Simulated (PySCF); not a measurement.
Compound: C₇H₉O (doublet state).
Geometry (GFN2-xTB, Å), atoms numbered from 1 in this order:
```xyz
17
C7H9O angstrom
C     -2.058   -1.201   -0.262
C     -0.777   -0.452   -0.099
C      0.431   -1.021   -0.330
C      1.634   -0.305   -0.173
O      2.808   -0.957   -0.425
C      1.598    1.039    0.233
C      0.421    1.665    0.479
C     -0.895    0.977    0.339
H     -1.874   -2.224   -0.579
H     -2.613   -1.221    0.677
H     -2.694   -0.714   -1.003
H      0.505   -2.051   -0.646
H      3.545   -0.353   -0.278
H      2.532    1.576    0.347
H      0.402    2.699    0.789
H     -1.529    1.530   -0.374
H     -1.442    1.025    1.296
```

The hyperfine couplings belong to this conformer and change with its torsions.

Identity: `CC1=CC(O)=C[CH]C1` [radical].

Method used: PySCF, UKS B3LYP, pcH-1 on C H O, non-relativistic, mean-field spin-orbit, GIAO. Isolated species at its GFN2-xTB geometry (one conformer only). A GFN2-xTB geometry isn't a minimum of the functional, and hyperfine couplings can be far from their values at a DFT geometry. The SCF solution wasn't tested for stability. ⟨S²⟩ is 0.781 where a pure state has 0.75.

Largest spin populations (Mulliken): C4 (+0.47), C7 (+0.44), C2 (+0.37) and C6 (-0.20). Three atoms exceed +0.15. The positive populations add up to 1.52 and the negative ones to -0.52, together 2S = 1.

Q: McConnell's relation a(H) = Q·ρ ties the coupling of a proton on a planar π carbon to the spin population of that carbon. What Q do the computed values give?

A: 
| H | C | ρ(C) | a(H) (G) | a/ρ (G) |
| --- | --- | --- | --- | --- |
| H12 | C3 | -0.188 | +3.14 | -16.7 |
| H14 | C6 | -0.196 | +3.12 | -15.9 |
| H15 | C7 | +0.445 | -10.37 | -23.3 |

A least-squares line through the origin gives Q = -21.4 G with Mulliken populations. In every row coupling and population have opposite signs. Where ρ is negative the coupling is positive.

Q: Leave H14 and its like out of the fit. How well does the relation then predict its coupling?

A: The other protons give Q = -22.3 G, so a = -22.3 × -0.196 ≈ 4.38 G, against the computed 3.12 G.

Couplings in gauss use g_iso = 2.0030.

Cost: the PySCF run behind this (17 atoms in its input) took 75 s (wall time) on one thread of Arm Neoverse V2, with a peak memory of 0.97 GiB. The host was shared with other jobs.
